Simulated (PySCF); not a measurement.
H6AlNO3, singlet, geometry from GFN2-xTB (such geometries of metal compounds can be far from the true shape), with bond 10-8 at 1.4 times its length.

Input for PySCF:
```python
from pyscf import gto, scf, mcscf
import numpy

mol = gto.M(
    atom='''
Al   -0.19971216    0.14550727    0.17571499
O     0.07459538    1.68488435   -0.41941400
H     0.41376206    2.53446087   -0.18964096
O     0.47244505   -0.26892329    1.65069191
H     0.32009365   -0.76647262    2.43735808
O    -1.56740880   -0.67253604   -0.33351578
H    -2.38154926   -0.56750356   -0.79800845
N     1.17423871   -0.85553263   -1.03314360
H     0.99649208   -1.85071600   -0.99134936
H     2.48739075   -0.58932620   -0.57349396
H     1.07853107   -0.53464975   -1.98792356
''',
    basis='6-31g',
    verbose=3,
)

mf = scf.RHF(mol)
mf.kernel()
mc = mcscf.CASSCF(mf, 4, 6)
mc.fix_spin_(ss=0.0)
mc = mc.state_average_([0.5, 0.5])
mc.kernel()
```

What does this run give for the SCF-reference HOMO energy, SCF-reference Mulliken (on the basis functions themselves) charges in atom order, total energy of the lowest state, SCF-reference dipole moment, nuclear repulsion energy?


The SCF-reference HOMO energy comes out as -11.76 eV, the SCF-reference Mulliken (on the basis functions themselves) charges in atom order is Al1 1.92, O2 -1.11, H3 0.43, O4 -1.11, H5 0.43, O6 -1.11, H7 0.43, N8 -1.00, H9 0.39, H10 0.34, H11 0.39 and the total energy of the lowest state is -524.480401 Ha. The SCF-reference dipole moment is 3.41 D and the nuclear repulsion energy comes out as 252.1609 Eh.
